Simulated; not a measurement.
The structure below was handed to an optimiser as a first guess. MoH5, start shape: trigonal bipyramidal.

```xyz
6

Mo     0.0000     0.0000     0.0000
H      0.0000     0.0000     1.9135
H      0.0000     0.0000    -1.9135
H      1.9135     0.0000     0.0000
H     -0.9568     1.6572     0.0000
H     -0.9568    -1.6572     0.0000
```
Charge 0, spin multiplicity 2.

Question: Does this structure survive relaxation with CCSD(T)/def2-TZVP with def2 ECPs, unrestricted, no frozen orbitals as run, and what comes out?

Answer: After 10 energy evaluations the energy has fallen by 297.8 kJ/mol and the intended bonds are there, in a shape that is five-coordinate with largest angles of 121° and 121°. The end point (C2v): first-order saddle, 94i cm⁻¹. The lowest imaginary mode moves mainly H6, H5, H4.
A push along the imaginary mode changes the energy by only -0.08 kJ/mol: the bonds are those of the previous point, in a shape that is five-coordinate with largest angles of 119° and 119° (now against before: another conformation or arrangement). The end point (Cs): first-order saddle, 271i cm⁻¹. The lowest imaginary mode moves mainly H3.
Followed downhill from there, the structure relaxes by a further 3.45 kJ/mol and now the bonds are those of the previous point, in a shape that is five-coordinate with largest angles of 118° and 118° (now against before: sorted bond angles differing by up to 27°). The end point (Cs): minimum.

Final geometry:
```xyz
6

Mo    -0.2558    -0.0213     0.0723
H      0.6105     0.1431     1.5023
H      0.4552     0.4849    -1.3274
H      1.3529    -0.2070    -0.2419
H     -1.0021     1.3937    -0.4416
H     -1.1608    -1.4560    -0.0991
```

At the end point <S²> of the reference = 0.83. Frozen orbitals beyond the core potentials: 0. Spin–orbit coupling is left out, which matters for heavy atoms. The multiplicity was held at 2; other spin states were not compared, and one may lie lower. At the first point, point 2: <S²> of the reference determinant is 0.85 against 0.75 for a pure state. Bonds are judged by distance (1.2 times the sum of covalent radii, 1.32 for bridging hydrogen, 1.5 where pieces are held stiffly; atoms across a flat four-ring of two O, N, S or halogen bridges, and doubly bridged s-block atoms, are not joined).
